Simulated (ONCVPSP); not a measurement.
# Building the ONCV potential for caesium (PBE, scalar-relativistic).

* Element: caesium
* Generator: ONCVPSP 4.0.1
* Type: optimised norm-conserving Vanderbilt (ONCV)
* Functional: PBE
* Relativity: scalar-relativistic
* Frozen core: [Xe]
* Valence charge: 1
* Reference configuration: 6s0.75 6p0.25
* Partial waves: 6s: rc 4.00 bohr, ncon 5, nbas 9, qcut 1.5 1/bohr, 2 projectors, debl 0.5 Ha; 6p: rc 3.90 bohr, ncon 4, nbas 7, qcut 2.4 1/bohr, 1 projector; d scattering state at 0.39 Ha: rc 4.15 bohr, ncon 5, nbas 10, qcut 2.7 1/bohr, 2 projectors, debl 2.7 Ha
* Local potential: polynomial inside 3.65 bohr (lpopt 5, dvloc0 6 Ha)
* Core correction: Teter function fitted to the true core (icmod 2), fcfact 0.65

All-electron outer shells of the reference configuration (PBE, scalar-relativistic, ld1.x):

```
shell  level (eV)  outermost node (bohr)  outermost maximum (bohr)
   5p      -13.84                   0.89                      1.79
   6s       -2.25                   2.11                      4.74
   6p       -0.90                   2.60                      6.72
```

(1) Does this generation succeed?

## Answers

(1) No. ONCVPSP 4.0.1 stopped with "optimize: ERROR ps0norm > uunorm, code will stop": the continuity conditions at rc already need more norm inside rc than the all-electron wave has, so norm conservation cannot be met. It happened in the p channel.

Run time: the ONCVPSP run behind this lasted 1.4 s of wall time on one thread (processor not recorded).
